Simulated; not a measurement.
Cost and result for the atomization energy of `C[CH](O)[InH][SH]` (12 atoms, 11 bonds).

Z-matrix (Å, degrees):
```
C
C 1 1.516
H 1 1.093 2 111.0
H 1 1.095 2 112.0 3 -120.1
H 1 1.096 2 110.4 3 120.0
O 2 1.416 1 112.3 3 -174.4
In 2 2.201 1 113.5 3 59.1
H 2 1.093 1 109.1 3 -58.7
H 6 0.961 2 108.6 1 -56.3
S 7 2.399 2 109.4 1 126.4
H 7 1.719 2 135.2 1 -51.6
H 10 1.345 7 91.7 2 9.1
```

Total charge 0; spin multiplicity 1. Correlated methods include outer-core shells of In, which these sets cover unevenly. In takes the def2 core potential. The geometry is a stationary point of PBE0-D4/def2-TZVP. It is one conformer, not always the lowest. Program: an electronic-structure code. All runs use 2 threads of an AMD EPYC 7R13 on a shared host and a share of an NVIDIA H100 80 GB. Times are those of one run each, without the atoms' runs, and a repeat can differ threefold. Electronic energies, without spin–orbit coupling; frozen cores. CCSD(T)/CBS adds CCSD(T) − MP2 in def2-TZVPP to the MP2 limit, and its time is that of the two runs behind it. T1 = 0.014. With those shells the extrapolation isn't a true limit. B3LYP takes the VWN-RPA correlation (the form of Gaussian; ORCA's B3LYP/G).

CCSD(T)/CBS is a level of theory with its own doubt, some kJ/mol a heavy atom from the limit and from the frozen cores, so smaller differences don't rank the functionals.

```tsv
level	functions	wall time
PBE0-D4/def2-TZVPP	283	2.2 s
B3LYP-D4/def2-TZVPP (with forces)	283	2.6 s
ωB97X-V/def2-TZVPP	283	2.8 s
r2SCAN-D4/def2-TZVPP (with forces)	283	2.8 s
PBE-D4/def2-TZVPP (with forces)	283	3.3 s
ωB97M-V/def2-TZVPP (with forces)	283	3.7 s
B2PLYP/def2-TZVPP	283	3.8 s
MP2/def2-QZVPP	533	4.8 s
CCSD(T)/def2-TZVPP	283	10 s
CCSD(T)/CBS(def2)	–	15 s
```

Task: What atomization energy does each give, and how far from CCSD(T)/CBS? (Estimate.)

Result: The calculation gave: 
```csv
level,atomization (kcal/mol),difference from CCSD(T)/CBS,per bond
PBE0-D4/def2-TZVPP,956.6,-3.1,-0.3
B3LYP-D4/def2-TZVPP (with forces),951.0,-8.7,-0.8
ωB97X-V/def2-TZVPP,960.3,0.6,0.1
r2SCAN-D4/def2-TZVPP (with forces),959.8,0.1,0.0
PBE-D4/def2-TZVPP (with forces),973.7,14.0,1.3
ωB97M-V/def2-TZVPP (with forces),960.3,0.6,0.1
B2PLYP/def2-TZVPP,940.8,-18.9,-1.7
MP2/def2-QZVPP,958.7,-1.0,-0.1
CCSD(T)/def2-TZVPP,933.9,-25.8,-2.3
CCSD(T)/CBS(def2),959.7,0.0,0.0
```

In def2-TZVPP, CCSD(T) changes the Hartree–Fock value by +257.1 kcal/mol (the triples alone add +15.7 kcal/mol) and MP2 changes it by +266.8 kcal/mol; breaking electron pairs costs correlation energy, which Hartree–Fock lacks. From PBE to PBE0 (25 % exact exchange), in def2-TZVPP and without D4, the atomization energy moves by −16.2 kcal/mol: exact exchange takes away binding that semilocal exchange gives to molecules. The D4 term adds +9.9 kcal/mol with B3LYP and +5.3 kcal/mol with PBE0; it sums over pairs of atoms, weighted by their polarisabilities, and B3LYP, whose exchange is more repulsive, gets the larger term.

Spin–orbit coupling would lower the free In atoms strongly, and the atomization energy with them, by more than many differences here.
